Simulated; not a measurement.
Es III, 97 electrons, occupied as [Rn] 5f11. All-electron calculation, scalar-relativistic Kohn-Sham, PBE, spin-polarised, spherical densities, point nucleus; open shells are filled with parallel spins first (spin-orbit coupling, left out, can overturn this in heavy ions). Program: a radial shooting solver on a logarithmic mesh with Libxc functionals.

Local quantities along the radius. ELF = 1/(1 + alpha^2) is the electron localisation function; alpha = (tau - tau_W)/tau_unif compares the Pauli kinetic energy density with that of the uniform gas (summed over spins); 4 pi r^2 rho is in e/bohr; s = |grad rho|/(2 (3 pi^2)^(1/3) rho^(4/3)) is the reduced gradient; r v_xc is r times the local exchange-correlation potential of spin up (hartree bohr). tau is taken from the large components.

| r (bohr) | ELF | alpha | 4 pi r^2 rho | s | r v_xc |
|---|---|---|---|---|---|
| 0.0005075 | 1.000 | 0.01398 | 14.50 | 1.397 | -0.1451 |
| 0.0005861 | 1.000 | 0.01484 | 17.41 | 1.280 | -0.1516 |
| 0.0006823 | 1.000 | 0.01589 | 21.05 | 1.173 | -0.1593 |
| 0.0007879 | 1.000 | 0.01705 | 25.14 | 1.084 | -0.1676 |
| 0.00091 | 1.000 | 0.01841 | 29.91 | 1.007 | -0.1773 |
| 0.001059 | 1.000 | 0.02011 | 35.78 | 0.9358 | -0.1892 |
| 0.001223 | 1.000 | 0.02207 | 42.20 | 0.8782 | -0.2020 |
| 0.001413 | 0.999 | 0.02444 | 49.52 | 0.8291 | -0.2166 |
| 0.001645 | 0.999 | 0.02753 | 58.25 | 0.7857 | -0.2339 |
| 0.0019 | 0.999 | 0.03121 | 67.44 | 0.7521 | -0.2520 |
| 0.002194 | 0.999 | 0.03588 | 77.46 | 0.7253 | -0.2717 |
| 0.002554 | 0.998 | 0.04228 | 88.75 | 0.7040 | -0.2941 |
| 0.00295 | 0.997 | 0.05030 | 99.85 | 0.6903 | -0.3167 |
| 0.003406 | 0.996 | 0.06105 | 111.0 | 0.6826 | -0.3403 |
| 0.003966 | 0.994 | 0.07673 | 122.2 | 0.6811 | -0.3659 |
| 0.00458 | 0.991 | 0.09774 | 131.6 | 0.6856 | -0.3903 |
| 0.005289 | 0.984 | 0.1279 | 139.3 | 0.6959 | -0.4141 |
| 0.006158 | 0.970 | 0.1752 | 144.8 | 0.7120 | -0.4378 |
| 0.007111 | 0.944 | 0.2430 | 146.9 | 0.7308 | -0.4583 |
| 0.008213 | 0.893 | 0.3456 | 145.9 | 0.7495 | -0.4761 |
| 0.009561 | 0.794 | 0.5096 | 141.9 | 0.7620 | -0.4918 |
| 0.01104 | 0.651 | 0.7327 | 136.2 | 0.7552 | -0.5039 |
| 0.01275 | 0.494 | 1.012 | 130.7 | 0.7153 | -0.5140 |
| 0.01485 | 0.374 | 1.293 | 127.3 | 0.6252 | -0.5247 |
| 0.01714 | 0.334 | 1.411 | 129.0 | 0.5040 | -0.5425 |
| 0.0198 | 0.369 | 1.309 | 137.0 | 0.3842 | -0.5807 |
| 0.02305 | 0.475 | 1.051 | 152.2 | 0.3026 | -0.6469 |
| 0.02662 | 0.604 | 0.8094 | 170.4 | 0.2818 | -0.7209 |
| 0.03074 | 0.704 | 0.6486 | 187.6 | 0.3053 | -0.7908 |
| 0.03579 | 0.748 | 0.5809 | 198.2 | 0.3587 | -0.8492 |
| 0.04133 | 0.723 | 0.6183 | 197.1 | 0.4193 | -0.8837 |
| 0.04774 | 0.624 | 0.7758 | 185.4 | 0.4676 | -0.8964 |
| 0.05557 | 0.462 | 1.079 | 168.5 | 0.4653 | -0.8930 |
| 0.06418 | 0.358 | 1.340 | 158.2 | 0.3802 | -0.8957 |
| 0.07412 | 0.376 | 1.288 | 161.1 | 0.2582 | -0.9484 |
| 0.08629 | 0.516 | 0.9688 | 176.9 | 0.1982 | -1.067 |
| 0.09965 | 0.654 | 0.7278 | 191.8 | 0.2324 | -1.178 |
| 0.1151 | 0.701 | 0.6525 | 192.0 | 0.3174 | -1.240 |
| 0.134 | 0.620 | 0.7824 | 170.8 | 0.4137 | -1.238 |
| 0.1547 | 0.432 | 1.147 | 142.2 | 0.4375 | -1.187 |
| 0.1787 | 0.318 | 1.463 | 125.0 | 0.3174 | -1.157 |
| 0.208 | 0.417 | 1.183 | 129.0 | 0.1697 | -1.277 |
| 0.2402 | 0.612 | 0.7965 | 141.9 | 0.1762 | -1.432 |
| 0.2775 | 0.710 | 0.6394 | 142.3 | 0.2785 | -1.521 |
| 0.323 | 0.672 | 0.6985 | 119.1 | 0.4224 | -1.495 |
| 0.373 | 0.498 | 1.004 | 86.31 | 0.5356 | -1.375 |
| 0.4308 | 0.314 | 1.478 | 61.24 | 0.5008 | -1.241 |
| 0.5015 | 0.347 | 1.373 | 51.19 | 0.3099 | -1.253 |
| 0.5792 | 0.544 | 0.9158 | 50.22 | 0.2536 | -1.382 |
| 0.6689 | 0.639 | 0.7518 | 47.66 | 0.3242 | -1.455 |
| 0.7787 | 0.590 | 0.8329 | 39.96 | 0.4232 | -1.447 |
| 0.8994 | 0.493 | 1.015 | 31.00 | 0.4832 | -1.394 |
| 1.039 | 0.438 | 1.133 | 23.61 | 0.4969 | -1.342 |
| 1.209 | 0.461 | 1.081 | 17.99 | 0.5077 | -1.308 |
| 1.396 | 0.515 | 0.9707 | 13.73 | 0.5689 | -1.271 |
| 1.613 | 0.534 | 0.9333 | 9.801 | 0.6998 | -1.201 |
| 1.877 | 0.480 | 1.040 | 6.116 | 0.9261 | -1.078 |
| 2.168 | 0.354 | 1.352 | 3.421 | 1.256 | -0.9188 |
| 2.504 | 0.192 | 2.048 | 1.658 | 1.764 | -0.7459 |
| 2.915 | 0.067 | 3.739 | 0.6561 | 2.623 | -0.6106 |
| 3.367 | 0.017 | 7.706 | 0.2320 | 3.992 | -0.5294 |
| 3.888 | 0.003 | 18.30 | 0.06947 | 6.378 | -0.4336 |
| 4.526 | 0.000 | 51.84 | 0.01612 | 11.02 | -0.3069 |
| 5.227 | 0.000 | 151.8 | 0.003372 | 19.48 | -0.1971 |

On this mesh the ELF has minima near r = 0.017, 0.064, 0.18, 0.43, 1.0 bohr, which separate the shells, and maxima near 0.036 (0.75), 0.12 (0.70), 0.28 (0.71), 0.67 (0.64), 1.6 (0.53).

Timing: the calculation behind this took 0.41 s of wall time on one thread of AMD EPYC 7R43. The host was shared with other jobs.
